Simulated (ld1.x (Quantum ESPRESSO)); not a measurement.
# Building the ultrasoft potential for Cu (LDA (PZ), scalar-relativistic).

ld1.x (Quantum ESPRESSO) 7.5 input, shortened:

```
&input
   title='Cu', zed=29., rel=1, dft='PZ', iswitch=3,
   config='[Ar] 3d10 4s0.5 4p0'
 /
 &inputp
   pseudotype=3, tm=.true., lloc=-1, rcloc=0.80,
   nlcc=.true., rcore=0.45,
   which_augfun='PSQ', rmatch_augfun_nc=.true.
 /
6
3S  1  0   2.00   0.00  0.95  1.00  0.0
4S  2  0   0.50   0.00  0.95  1.00  0.0
3P  2  1   6.00   0.00  1.10  1.30  0.0
4P  3  1   0.00   0.00  1.10  1.30  0.0
3D  3  2  10.00   0.00  1.25  1.35  0.0
3D  3  2   0.00  -0.15  1.25  1.35  0.0
 &test
   configts(1)='3s2 3p6 3d10 4s0.5 4p0'
 /
```

(1) Is the overlap operator S = 1 + Σ q|β⟩⟨β| positive definite (Bessel basis up to 400 Ry)?

## Answers

(1) No: its lowest eigenvalue is -3.330, in the s channel, so the generalised eigenproblem breaks down once the basis is large enough.

Its largest configuration-test error is +1.7 meV (3s2 3p6 3d10 4s0 4p0). Test run stopped at test 3 of 9 (negative rho).

The ghost test of this file was not conclusive. Its overlap operator is not positive definite in a basis up to 400 Ry (lowest eigenvalue s -3.33, p -0.90), so the file is unfit for use: the generalised eigenproblem breaks down once the basis is large enough, and its test numbers describe a broken file.

Time and hardware: the calculation behind this needed 1.4 s on one thread (processor not recorded).
